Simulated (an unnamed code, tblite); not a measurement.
Cost and result up the ladder for (ClBe-mu-OH)2 (Be2Cl2O2H2) (8 atoms). Total charge 0; singlet. Geometry: r2SCAN-D4/def2-SVP.

Cartesian coordinates in Å:
```
Be -0.8829 -0.1672 -0.6972
Cl -2.3274 -0.4418 -1.8329
O -0.2578 1.0899 0.0648
Be 0.8838 0.1676 0.6958
Cl 2.3253 0.4407 1.8357
O 0.2591 -1.0893 -0.0668
H -0.4799 2.0228 0.1229
H 0.4798 -2.0227 -0.1223
```

The unnamed code on 2 threads of Intel Xeon Platinum 8488C on a shared host; xTB runs through tblite. Times are rough, summed over both states, and most runs start from the orbitals of an earlier one. PBE0-D4/def2-TZVP serves as the yardstick here, not as an exact answer. The other state is a triplet.

The xTB rows come from tblite. HOMO above LUMO, or a gap near zero within one spin, warns that the state may not be the lowest or that an electron is smeared out.

xTB has no spin-polarisation term.

```tsv
level	functions	vertical triplet (eV)	difference from PBE0-D4/def2-TZVP (eV)	remarks
GFN2-xTB	36	7.15	0.01	–
PBE-D4/def2-TZVP (with forces)	186	6.35	-0.80	gap within one spin near zero (triplet)
PBE0-D4/def2-TZVP	186	7.14	0.00	–
GFN1-xTB	38	7.32	0.18	–
```

Problem. Estimate how long each takes.

Solution. PBE-D4/def2-TZVP (with forces) 14 s; PBE0-D4/def2-TZVP 17 s. On shared hardware such times vary by a factor of up to 3.
